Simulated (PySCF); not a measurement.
A mixed set of molecules.

All values: PBE0/pcSseg-1 (PySCF) at GFN2-xTB geometries, gas phase, one conformer each.

Question: Rank by HOMO–LUMO gap, lowest first.
A. `CC#CC(=O)C[SiH2]O`
B. `C=CC(=C)C(Cl)(Cl)Cl`
C. `CC1=CC([SiH2]O)=CO1`
D. `C=COCCC(F)(F)F`
E. `CC#C[SiH2]OC(C)=O`

Answer: B (5.86 eV), A (6.07 eV), C (6.57 eV), E (7.62 eV), D (7.80 eV).

Question: Rank by the lowest IAO charge on any atom, highest value first.
A. `CC#C[SiH2]OC(C)=O`
B. `O[SiH2]CC(C#CC)=O`
C. `O1C(CO[SiH2]C1=C)=C`
D. `C(=C)(C=C)C(Cl)(Cl)Cl`
E. `C=COCCC(F)(F)F`

Answer: D (-0.295 e), E (-0.428 e), A (-0.587 e), C (-0.652 e), B (-0.803 e).

Question: Rank by dipole moment, highest first.
A. `[CH3:1][C:2]#[C:3][SiH2:4][O:5][C:6]([CH3:7])=[O:8]` with C3–Si4–O5–C6 180°, Si4–O5–C6–C7 180°
B. `[CH2:1]=[CH:2][O:3][CH2:4][CH2:5][C:6]([F:7])([F:8])[F:9]` with C1–C2–O3–C4 -2°, C2–O3–C4–C5 -177°, O3–C4–C5–C6 75°
C. `[CH3:1][c:2]1[cH:3][c:4]([SiH2:5][OH:6])[cH:7][o:8]1` with C3–C4–Si5–O6 166°, C4–Si5–O6–H -56°
D. `[CH2:1]=[C:2]1[CH2:3][O:4][SiH2:5][C:6](=[CH2:7])[O:8]1` with C1–C2–C3–O4 -124°, C2–C3–O4–Si5 -50°, C3–O4–Si5–C6 13°, O4–Si5–C6–C7 -161°
E. `[CH2:1]=[CH:2][C:3](=[CH2:4])[C:5]([Cl:6])([Cl:7])[Cl:8]` with C1–C2–C3–C4 180°
F. `[CH3:1][C:2]#[C:3][C:4](=[O:5])[CH2:6][SiH2:7][OH:8]` with C3–C4–C6–Si7 112°, C4–C6–Si7–O8 45°, C6–Si7–O8–H -16°

Answer: F (4.62 D), A (3.47 D), B (2.57 D), E (2.10 D), C (1.93 D), D (0.75 D).

All values together:

```json
{"SMILES": "CC#C[SiH2]OC(C)=O", "formula": "C5H8O2Si", "μ (D)": "3.47", "HOMO (eV)": "-7.82", "LUMO (eV)": "-0.20", "lowest IAO charge (e)": "-0.587 (O)", "highest IAO charge (e)": "+1.008 (Si)", "lowest Hirshfeld charge (e)": "-0.263 (O)", "highest Hirshfeld charge (e)": "+0.414 (Si)"}
{"SMILES": "C=COCCC(F)(F)F", "formula": "C5H7F3O", "μ (D)": "2.57", "HOMO (eV)": "-7.01", "LUMO (eV)": "0.79", "lowest IAO charge (e)": "-0.428 (C)", "highest IAO charge (e)": "+0.810 (C)", "lowest Hirshfeld charge (e)": "-0.153 (C)", "highest Hirshfeld charge (e)": "+0.261 (C)"}
{"SMILES": "C=C1CO[SiH2]C(=C)O1", "formula": "C5H8O2Si", "μ (D)": "0.75", "HOMO (eV)": "-6.52", "LUMO (eV)": "-0.49", "lowest IAO charge (e)": "-0.652 (O)", "highest IAO charge (e)": "+0.997 (Si)", "lowest Hirshfeld charge (e)": "-0.237 (O)", "highest Hirshfeld charge (e)": "+0.403 (Si)"}
{"SMILES": "CC#CC(=O)C[SiH2]O", "formula": "C5H8O2Si", "μ (D)": "4.62", "HOMO (eV)": "-7.84", "LUMO (eV)": "-1.77", "lowest IAO charge (e)": "-0.803 (O)", "highest IAO charge (e)": "+1.049 (Si)", "lowest Hirshfeld charge (e)": "-0.316 (O)", "highest Hirshfeld charge (e)": "+0.415 (Si)"}
{"SMILES": "Cc1cc([SiH2]O)co1", "formula": "C5H8O2Si", "μ (D)": "1.93", "HOMO (eV)": "-6.49", "LUMO (eV)": "0.08", "lowest IAO charge (e)": "-0.793 (O)", "highest IAO charge (e)": "+1.030 (Si)", "lowest Hirshfeld charge (e)": "-0.310 (O)", "highest Hirshfeld charge (e)": "+0.395 (Si)"}
{"SMILES": "C=CC(=C)C(Cl)(Cl)Cl", "formula": "C5H5Cl3", "μ (D)": "2.10", "HOMO (eV)": "-7.39", "LUMO (eV)": "-1.53", "lowest IAO charge (e)": "-0.295 (C)", "highest IAO charge (e)": "+0.170 (H)", "lowest Hirshfeld charge (e)": "-0.100 (C)", "highest Hirshfeld charge (e)": "+0.103 (C)"}
```

Conformers: `[CH3:1][C:2]#[C:3][SiH2:4][O:5][C:6]([CH3:7])=[O:8]` with C3–Si4–O5–C6 180°, Si4–O5–C6–C7 180°; `[CH2:1]=[CH:2][O:3][CH2:4][CH2:5][C:6]([F:7])([F:8])[F:9]` with C1–C2–O3–C4 -2°, C2–O3–C4–C5 -177°, O3–C4–C5–C6 75°; `[CH2:1]=[C:2]1[CH2:3][O:4][SiH2:5][C:6](=[CH2:7])[O:8]1` with C1–C2–C3–O4 -124°, C2–C3–O4–Si5 -50°, C3–O4–Si5–C6 13°, O4–Si5–C6–C7 -161°; `[CH3:1][C:2]#[C:3][C:4](=[O:5])[CH2:6][SiH2:7][OH:8]` with C3–C4–C6–Si7 112°, C4–C6–Si7–O8 45°, C6–Si7–O8–H -16°; `[CH3:1][c:2]1[cH:3][c:4]([SiH2:5][OH:6])[cH:7][o:8]1` with C3–C4–Si5–O6 166°, C4–Si5–O6–H -56°; `[CH2:1]=[CH:2][C:3](=[CH2:4])[C:5]([Cl:6])([Cl:7])[Cl:8]` with C1–C2–C3–C4 180°.

Timing: 6 timed runs behind this (PBE0/pcSseg-1 NMR shielding; inputs of 13 to 16 atoms) needed 22 to 75 s of wall time each (median 45 s), on one thread of various Arm Neoverse and Intel Xeon processors. The hosts were shared, so the times are rough.
